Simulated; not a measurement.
The numbers below are computed, except where a source is named.
At II, 84 electrons, occupied as [Xe] 4f14 5d9 6s2 6p4 7p1 (not the ground configuration).

Level of theory: Dirac Kohn-Sham, AM05, spin-unpolarised, spherical densities, point nucleus; open shells are shared between the two j in proportion to 2j + 1 (a radial shooting solver on a logarithmic mesh with Libxc functionals).

Energy parts (eV):
total: -623518.95
kinetic: 736328.47
electron-nucleus: -1585481.39
Hartree: 236604.88
exchange-correlation: -10970.90

Orbitals (lengths in bohr, moments of r in powers of bohr; r(max) is where P^2 peaks; r(90%) holds 90 % of the orbital's charge):
\begin{tabular}{lrrrr}
orbital & occ. & eigenvalue (eV) & r(90%) & r(max) \\ \hline
1s1/2 & 2 & -95710.92 & 0.0281 & 0.009295 \\
2s1/2 & 2 & -17353.85 & 0.100 & 0.05456 \\
2p1/2 & 2 & -16688.98 & 0.0872 & 0.03965 \\
2p3/2 & 4 & -14091.36 & 0.0995 & 0.04772 \\
3s1/2 & 2 & -4249.123 & 0.244 & 0.1536 \\
3p1/2 & 2 & -3948.402 & 0.235 & 0.1428 \\
3p3/2 & 4 & -3362.852 & 0.259 & 0.1591 \\
3d3/2 & 4 & -2873.789 & 0.233 & 0.1230 \\
3d5/2 & 6 & -2750.599 & 0.240 & 0.1274 \\
4s1/2 & 2 & -1016.023 & 0.521 & 0.3440 \\
4p1/2 & 2 & -884.2709 & 0.527 & 0.3409 \\
4p3/2 & 4 & -737.7871 & 0.577 & 0.3735 \\
4d3/2 & 4 & -524.3875 & 0.595 & 0.3632 \\
4d5/2 & 6 & -497.0678 & 0.611 & 0.3730 \\
4f5/2 & 6 & -218.6499 & 0.653 & 0.3250 \\
4f7/2 & 8 & -212.1446 & 0.661 & 0.3294 \\
5s1/2 & 2 & -206.3051 & 1.12 & 0.7359 \\
5p1/2 & 2 & -158.9814 & 1.19 & 0.7658 \\
5p3/2 & 4 & -128.6205 & 1.31 & 0.8399 \\
5d3/2 & 3.6 & -60.9035 & 1.60 & 0.9435 \\
5d5/2 & 5.4 & -56.7974 & 1.65 & 0.9706 \\
6s1/2 & 2 & -34.6077 & 2.64 & 1.665 \\
6p1/2 & 1.33333 & -22.7993 & 3.06 & 1.871 \\
6p3/2 & 2.66667 & -18.6461 & 3.42 & 2.082 \\
7p1/2 & 0.333333 & -5.3966 & 8.09 & 5.259 \\
7p3/2 & 0.666667 & -4.8852 & 8.68 & 5.698 \\
\end{tabular}

The highest occupied level is 7p3/2 at -4.885 eV. The density falls to 0.001 e/bohr^3 at r = 4.62 bohr. Summed over all electrons, <r^2> = 97.05 bohr^2, which gives a Langevin (diamagnetic) susceptibility term of -76.9 x 10^-6 cm^3/mol.

Timing: the run behind this needed 0.2 s on one thread (processor not recorded).
